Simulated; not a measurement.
Reactions of BClH2, SMILES `BCl`.

Gas-phase electronic energies from the program, PBE0-D4/def2-TZVP geometries. CCSD(T)/CBS adds triple-zeta CCSD(T) − MP2 to the extrapolated MP2 energy (def2 sets, frozen cores). Small cases extrapolate CCSD(T) itself. Double bonds are as drawn, so ΔE can hold a change between cis and trans. DFT in def2-TZVPP. Open shells (•) are unrestricted, without spin–orbit coupling. Spin–orbit coupling would lower the free atoms: a little for B, Cl. Elements past krypton have def2 core potentials. Bonds to I, Zn are less sure, by a few kJ/mol each and by 10 to 20 or more in all where they break to atoms, as the def2 sets lack core-valence functions. Scalar relativity is left out up to krypton. One conformer a species, not always the lowest. Close contacts that the SMILES don't draw, and that count in the energies: Zn···N 2.48 Å in `NC[CH2][ZnH]`; Al···I 2.94 Å in `C=C(I)[CH2][AlH2]`; Cl···Al 2.55 Å in `[CH3][Al]([CH3])[O]BCl`.

| reaction | r2SCAN-D4 (kcal/mol) | PBE0-D4 (kcal/mol) | ωB97X-V (kcal/mol) | CCSD(T)/CBS(def2) (kcal/mol) |
| --- | --- | --- | --- | --- |
| `BCl` + `NC[CH2][ZnH]` → `Cl[BH][ZnH]` + `CCN` | 2.7 | 1.6 | 2.4 | 2.7 |
| `BCl` + `CNC(O)S` → `CNBCl` + `OCS` | -42.4 | -42.4 | -41.2 | -41.9 |
| `BCl` + `C=C(I)[CH2][AlH2]` → `B[CH2][AlH2]` + `C=C(Cl)I` | 26.9 | 26.8 | 25.8 | 27.1 |
| `BCl` + `OC[SiH](F)F` → `BOC[SiH](F)F` + HCl | -12.4 | -12.1 | -12.8 | -13.1 |
| `BCl` + `F[SiH]1CB1[SiH3]` → `[SiH3]BCl` + `F[SiH]1BC1` | 8.7 | 8.9 | 8.3 | 8.9 |
| `BCl` + `CCNCS` → `BNCS` + `CCCl` | -15.4 | -15.2 | -14.4 | -14.9 |
| `BCl` + `COB(Cl)Cl` → `BB(Cl)OC` + Cl₂ | 88.6 | 86.7 | 87.3 | 87.5 |
| `BCl` → B• + Cl• + 2 H• | 302.6 | 300.4 | 300.4 | 297.9 |
| `BCl` + `[CH3][Al]([CH3])[O]B(O)O` → `[CH3][Al]([CH3])[O]BCl` + `OBO` | -10.3 | -10.0 | -8.9 | -9.1 |
| `BCl` + `CC/C=C(\F)Cl` → `B/C=C(\F)Cl` + `CCCl` | 17.9 | 18.8 | 19.5 | 20.1 |

Largest T1 diagnostic: 0.015, for `Cl[BH][ZnH]`.

Extrapolated directly: `BCl` → B• + Cl• + 2 H•.

Wall times of runs on species here (2 to 15 atoms): PBE0-D4/def2-TZVPP single point (27 runs), 0.2 to 4.9 s each on 2 to 4 threads, plus one NVIDIA H100 GPU for 2 of the runs; PBE0-D4/def2-TZVP vibrational analysis (18 runs), 1.5 s to 4 min each on 2 to 4 threads. They ran on various AMD EPYC, Arm Neoverse and Intel Xeon processors (where recorded). Some hosts and some GPUs were shared, and the program was a development build.
